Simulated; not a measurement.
Two structures of C$_{2}$H$_{8}$AlFS, closed shell, reached by relaxing down either side of one saddle point (PBE0-D4/def2-TZVP). Energies are electronic, without zero-point energy. Program: an electronic-structure code. Basis: def2-TZVPP and def2-QZVPP. Cores are frozen in the correlated methods. Extrapolation: Hartree–Fock as exp(−7.88 √X), correlation as X^−2.97. First:

```json
{"atom": "Al1", "x (Å)": "-0.2942", "y (Å)": "-0.3456", "z (Å)": "0.2167"}
{"atom": "C2", "x (Å)": "1.3672", "y (Å)": "-0.5992", "z (Å)": "1.2171"}
{"atom": "C3", "x (Å)": "-0.4979", "y (Å)": "-0.8232", "z (Å)": "-1.6689"}
{"atom": "F4", "x (Å)": "-1.7041", "y (Å)": "-0.3435", "z (Å)": "1.1279"}
{"atom": "H5", "x (Å)": "-0.5284", "y (Å)": "2.4066", "z (Å)": "1.3139"}
{"atom": "S6", "x (Å)": "-0.2775", "y (Å)": "2.2314", "z (Å)": "0.0050"}
{"atom": "H7", "x (Å)": "2.2413", "y (Å)": "-0.2408", "z (Å)": "0.6639"}
{"atom": "H8", "x (Å)": "1.5371", "y (Å)": "-1.6626", "z (Å)": "1.4185"}
{"atom": "H9", "x (Å)": "1.3551", "y (Å)": "-0.0943", "z (Å)": "2.1879"}
{"atom": "H10", "x (Å)": "0.3467", "y (Å)": "-0.4802", "z (Å)": "-2.2750"}
{"atom": "H11", "x (Å)": "-0.5487", "y (Å)": "-1.9112", "z (Å)": "-1.7870"}
{"atom": "H12", "x (Å)": "-1.4133", "y (Å)": "-0.4173", "z (Å)": "-2.1099"}
{"atom": "H13", "x (Å)": "-1.5834", "y (Å)": "2.2802", "z (Å)": "-0.3101"}
```

Second:

```
13
angstrom
Al -1.1360 0.2207 -0.2514
C 1.4524 -0.1779 1.2768
C -0.3612 -0.7510 -1.7316
F -1.9121 -0.5617 0.9838
H 1.1698 0.8116 0.9045
S -1.2901 2.3990 -0.2398
H 1.9980 -0.7206 0.5067
H 0.5773 -0.7515 1.5906
H 2.0906 -0.0314 2.1479
H 0.4658 -0.1972 -2.1831
H 0.0088 -1.7303 -1.4190
H -1.1082 -0.9161 -2.5141
H -1.9553 2.4065 0.9287
```

Problem. Which bonds change from the first to the second?

Solution. C₂H₆AlF ([CH3][Al]([CH3])[F]) + H₂S → CH₄AlFS ([CH3][Al]([F])[SH]) + CH₄; bonds formed: C2–H5; dative contacts that become bonds: Al1–S6; bonds broken: Al1–C2, H5–S6.

Problem. Give the saddle point's structure and its height above each. (To be estimated.)

Solution. By the calculation: 80.7 kJ/mol above the first and 163.4 kJ/mol above the second (CCSD(T) at an estimated basis limit (MP2 extrapolated from triple and quadruple zeta, plus CCSD(T) − MP2 in triple zeta)).
```xyz
13
angstrom
Al -0.6165 -0.1492 0.0073
C 1.1065 -0.1286 1.1560
C -0.3657 -0.8821 -1.7692
F -1.8959 -0.5741 0.9812
H 0.4053 1.2158 0.7295
S -0.5661 2.2560 0.0460
H 2.0293 -0.0875 0.5737
H 0.9308 -1.1833 1.4228
H 1.2689 0.3706 2.1149
H 0.4493 -0.3825 -2.3006
H -0.1281 -1.9494 -1.7312
H -1.2714 -0.7696 -2.3714
H -1.3464 2.2640 1.1410
```

T1 diagnostic: at most 0.011.

Exchanges of this kind with a chalcogen hydride build sulfide and selenide films.

Labels in which every atom is bracketed show which atoms are joined, not bond orders.

For scale, one of the runs: CCSD(T)/def2-TZVPP, 289 basis functions, launched by `dft run in.yaml --threads 8 --pin off --events-out ev --progress --plain --max-ram 19148MiB`. Hardware: 8 CPU threads of an Arm Neoverse V2, shared host. Wall time 2.1 min; peak host memory 8.8 GiB.
